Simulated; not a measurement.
Total energies of C24H30, a nanocrystal cut from hexagonal diamond from the program at PBE0-D4/def2-TZVP, gas phase (1 Eh = 27.2114 eV = 2625.5 kJ/mol). The reference geometry is relaxed at PBE-D4/def2-SVP.

Cartesian coordinates in Å:
```
C 1.082 -0.868 -2.549
C 0.586 0.432 -3.238
C 1.211 -2.189 -0.348
C 2.192 -1.859 0.792
C 0.712 -0.873 -1.057
C 1.332 0.377 -0.381
C -0.129 1.328 -2.216
C 0.830 1.692 -1.071
C 1.478 -0.954 1.812
C 0.983 0.378 1.130
C 1.618 1.613 1.789
C 0.143 2.583 -0.022
C 1.124 2.919 1.110
C 0.029 -2.970 0.252
C -0.826 -0.731 -0.919
C -1.330 0.583 -1.610
C -0.695 -2.070 1.270
C 0.294 -1.741 2.402
C -1.217 -0.752 0.581
C -0.560 0.495 1.225
C -2.065 1.448 -0.573
C -1.064 1.811 0.537
C -2.745 -0.629 0.699
C -3.250 0.672 0.018
H 2.184 -0.975 -2.644
H 0.641 -1.767 -3.029
H 1.435 0.990 -3.687
H -0.108 0.198 -4.072
H 1.725 -2.822 -1.102
H 3.112 -1.379 0.404
H 2.520 -2.798 1.288
H 2.434 0.327 -0.488
H -0.483 2.258 -2.711
H 1.699 2.242 -1.492
H 2.186 -0.689 2.627
H 2.724 1.523 1.725
H 1.370 1.607 2.872
H -0.210 3.519 -0.507
H 1.977 3.497 0.698
H 0.624 3.583 1.846
H 0.402 -3.886 0.760
H -0.665 -3.319 -0.539
H -1.306 -1.595 -1.422
H -2.038 0.322 -2.426
H -1.566 -2.617 1.690
H 0.662 -2.682 2.865
H -0.201 -1.172 3.215
H -0.846 0.531 2.296
H -2.428 2.380 -1.061
H -1.579 2.447 1.289
H -3.213 -1.527 0.242
H -3.022 -0.649 1.775
H -3.977 0.439 -0.789
H -3.787 1.317 0.745
```

| state | geometry | energy (Eh) |
| --- | --- | --- |
| charge 0 singlet | reference | -931.96837 |
| charge 1 doublet | reference | -931.67095 |
| charge -1 doublet | reference | -931.91371 |
| free C atom (triplet) | – | -37.80537 |
| free H atom (doublet) | – | -0.50104 |

Single mean-field runs in def2-TZVP are fitted with def2-universal-jkfit.

(1) Work out the vertical ionisation energy to the doublet.

(2) Work out the vertical electron affinity, to the doublet.

(3) Give the fundamental gap IE − EA, the Mulliken electronegativity (IE + EA)/2 and the hardness (IE − EA)/2.

(4) What is the binding energy per atom against free atoms?

(1) E(charge 1 doublet) − E(charge 0 singlet) = -931.67095 − (-931.96837) = 0.29742 Eh = 8.09 eV. For comparison, −ε of the highest occupied level is 6.72 eV at this level, 1.37 eV less.

(2) E(charge 0 singlet) − E(charge -1 doublet) = -931.96837 − (-931.91371) = -0.05466 Eh = -1.49 eV; negative, so the extra electron isn't bound. The basis lacks diffuse functions, which makes affinities too small.

(3) From the values in Eh: IE − EA = 0.29742 − (-0.05466) = 0.35208 Eh = 9.58 eV; (IE + EA)/2 = 3.30 eV; (IE − EA)/2 = 4.79 eV. The HOMO–LUMO gap of the same run is 7.27 eV, 2.31 eV smaller than the fundamental gap.

(4) Atoms: 24 × (-37.80537) + 30 × (-0.50104) = -922.36008 Eh. Binding: -922.36008 − (-931.96837) = 9.60829 Eh = 261.46 eV, or 4.84 eV for each of 54 atoms (no zero-point energy, no counterpoise term).

At PBE0-D4/def2-TZVP the highest occupied level of the charge -1 doublet lies above zero (up to 2.58 eV). By energy differences it is unbound by 1.49 eV (vertical, to the charge 0 singlet, at PBE0-D4/def2-TZVP) and held by the finite basis.

Timing: 3 timed runs behind this (PBE0-D4/def2-TZVP single point; inputs of 54 atoms) took 7.5 to 70 s of wall time each, on one NVIDIA H100 GPU, with 2 threads of AMD EPYC 7R13. Launch command: `dft run in.yaml --threads 2 --pin off --events-out ev --progress --plain --max-ram 20480MiB --backend cuda --devices 0, --max-vram 18GiB`. The hosts and some GPUs were shared, and the program was a development build.
